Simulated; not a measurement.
Isoelectronic series with 87 electrons, all held in the configuration [Rn] 7s1, which need not be the ground one along the series. Method: scalar-relativistic Kohn-Sham, PBEsol, spin-polarised, spherical densities, point nucleus; open shells are filled with parallel spins first (spin-orbit coupling, left out, can overturn this in heavy ions); computed with a radial shooting solver on a logarithmic mesh with Libxc functionals. Total energies (hartree) and orbital eigenvalues (Ry):

\begin{tabular}{lrrrr}
ion & E (hartree) & 7s up & 6p down & 6p up \\ \hline
Fr & -24252.4260 & -0.17536 & -0.89175 & -0.89889 \\
Ra+ & -24967.8117 & -0.59079 & -1.62657 & -1.63736 \\
Ac2+ & -25696.8230 & -1.10751 & -2.48104 & -2.49465 \\
Th3+ & -26439.6195 & -1.70709 & -3.43465 & -3.45065 \\
Pa4+ & -27196.3768 & -2.38102 & -4.47796 & -4.49612 \\
U5+ & -27967.2847 & -3.12426 & -5.60527 & -5.62540 \\
Np6+ & -28752.5456 & -3.93347 & -6.81265 & -6.83463 \\
Pu7+ & -29552.3754 & -4.80630 & -8.09728 & -8.12103 \\
Am8+ & -30367.0030 & -5.74105 & -9.45700 & -9.48245 \\
Cm9+ & -31196.6718 & -6.73648 & -10.89014 & -10.91724 \\
Bk10+ & -32041.6396 & -7.79167 & -12.39539 & -12.42411 \\
Cf11+ & -32902.1804 & -8.90596 & -13.97168 & -14.00198 \\
\end{tabular}

Cost: 12 timed runs behind this took 0.35 to 0.4 s of wall time each (median 0.36 s), on one thread (processor not recorded).
